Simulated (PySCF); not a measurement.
Isomers of C10H9F, mass 148.069 u with the commonest isotopes. Level of theory: PBE0/pcSseg-1 in PySCF (dipole) on a GFN2-xTB geometry, gas phase. One conformer each, none proved a minimum here; rigid rotors.

Question: Order these by rotational constant A, largest first.
A. `CC1=CC2=C(C=C1)CC=C2F`
B. `[CH2:1]=[CH:2][C:3](=[CH2:4])[C:5]([F:6])=[C:7]1[CH:8]=[CH:9][CH:10]=[CH:11]1` with C1–C2–C3–C4 -160°, C2–C3–C5–F6 -136°
C. `c1(C#CC)c(F)c(C)ccc1`
D. `[F:1][C@H:2]1[CH:3]=[CH:4][c:5]2[cH:6][cH:7][cH:8][cH:9][c:10]2[CH2:11]1` with F1–C2–C3–C4 92°, C3–C4–C5–C6 -166°, C9–C10–C11–C2 152°, F1–C2–C11–C10 -79°
E. `[F:1][C:2]1=[CH:3][c:4]2[cH:5][cH:6][cH:7][cH:8][c:9]2[CH2:10][CH2:11]1` with C2–C3–C4–C5 164°, C8–C9–C10–C11 -147°, C9–C10–C11–C2 -47°, F1–C2–C11–C10 -151°
F. `[CH:1]#[C:2][C:3](=[CH2:4])[CH2:5]/[C:6]([C:7]#[C:8][CH3:9])=[CH:10]/[F:11]` with C2–C3–C5–C6 73°, C3–C5–C6–C7 76°

Answer: E (2662 MHz), D (2337 MHz), C (2173 MHz), A (2071 MHz), B (1851 MHz), F (1277 MHz).

Question: Order these by out-of-plane moment Σ m c² = (Ia + Ib − Ic)/2, smallest first.
A. `CC#Cc1cccc(C)c1F`
B. `[F:1][C@H:2]1[CH:3]=[CH:4][c:5]2[cH:6][cH:7][cH:8][cH:9][c:10]2[CH2:11]1` with F1–C2–C3–C4 92°, C3–C4–C5–C6 -166°, C9–C10–C11–C2 152°, F1–C2–C11–C10 -79°
C. `[CH:1]#[C:2][C:3](=[CH2:4])[CH2:5]/[C:6]([C:7]#[C:8][CH3:9])=[CH:10]/[F:11]` with C2–C3–C5–C6 73°, C3–C5–C6–C7 76°
D. `[F:1][C:2]1=[CH:3][c:4]2[cH:5][cH:6][cH:7][cH:8][c:9]2[CH2:10][CH2:11]1` with C2–C3–C4–C5 164°, C8–C9–C10–C11 -147°, C9–C10–C11–C2 -47°, F1–C2–C11–C10 -151°
E. `[CH2:1]=[CH:2][C:3](=[CH2:4])[C:5]([F:6])=[C:7]1[CH:8]=[CH:9][CH:10]=[CH:11]1` with C1–C2–C3–C4 -160°, C2–C3–C5–F6 -136°

Answer: A (3.14 u·Å²), D (8.06 u·Å²), B (42.11 u·Å²), E (52.20 u·Å²), C (70.88 u·Å²).

Question: Order these by rotational constant C, largest first.
A. `[CH2:1]=[CH:2][C:3](=[CH2:4])[C:5]([F:6])=[C:7]1[CH:8]=[CH:9][CH:10]=[CH:11]1` with C1–C2–C3–C4 -160°, C2–C3–C5–F6 -136°
B. `[CH:1]#[C:2][C:3](=[CH2:4])[CH2:5]/[C:6]([C:7]#[C:8][CH3:9])=[CH:10]/[F:11]` with C2–C3–C5–C6 73°, C3–C5–C6–C7 76°
C. `[F:1][C:2]1=[CH:3][c:4]2[cH:5][cH:6][cH:7][cH:8][c:9]2[CH2:10][CH2:11]1` with C2–C3–C4–C5 164°, C8–C9–C10–C11 -147°, C9–C10–C11–C2 -47°, F1–C2–C11–C10 -151°
D. `CC#Cc1cccc(C)c1F`
E. `[F:1][C@H:2]1[CH:3]=[CH:4][c:5]2[cH:6][cH:7][cH:8][cH:9][c:10]2[CH2:11]1` with F1–C2–C3–C4 92°, C3–C4–C5–C6 -166°, C9–C10–C11–C2 152°, F1–C2–C11–C10 -79°

Answer: E (722.2 MHz), A (679.8 MHz), C (625.5 MHz), B (555.9 MHz), D (528.8 MHz).

| SMILES | point group | Ia (u·Å²) | Ib (u·Å²) | Ic (u·Å²) | κ | μa (D) | μb (D) | μc (D) |
| --- | --- | --- | --- | --- | --- | --- | --- | --- |
| CC#Cc1cccc(C)c1F | – | 232.61 | 729.46 | 955.78 | -0.80 | 0.05 | 0.81 | 0.05 |
| FC1=Cc2ccccc2CC1 | C1 | 189.88 | 634.21 | 807.97 | -0.83 | 0.89 | 1.12 | 0.11 |
| Cc1ccc2c(c1)C(F)=CC2 | – | 244.06 | 564.99 | 802.81 | -0.63 | 0.78 | 1.60 | 0.06 |
| C#CC(=C)C/C(C#CC)=C/F | C1 | 395.81 | 655.07 | 909.11 | -0.40 | 0.13 | 1.30 | 0.54 |
| C=CC(=C)C(F)=C1C=CC=C1 | C1 | 272.98 | 574.80 | 743.37 | -0.66 | 1.30 | 1.14 | 0.41 |
| F[C@H]1C=Cc2ccccc2C1 | C1 | 216.22 | 567.78 | 699.78 | -0.79 | 0.62 | 0.28 | 1.73 |

Time and hardware: 6 timed runs behind this (PBE0/pcSseg-1 NMR shielding; inputs of 20 atoms) needed 35 to 95 s of wall time each (median 53 s), on one thread of various Arm Neoverse and Intel Xeon processors (where recorded). Some hosts were shared, so the times are rough.
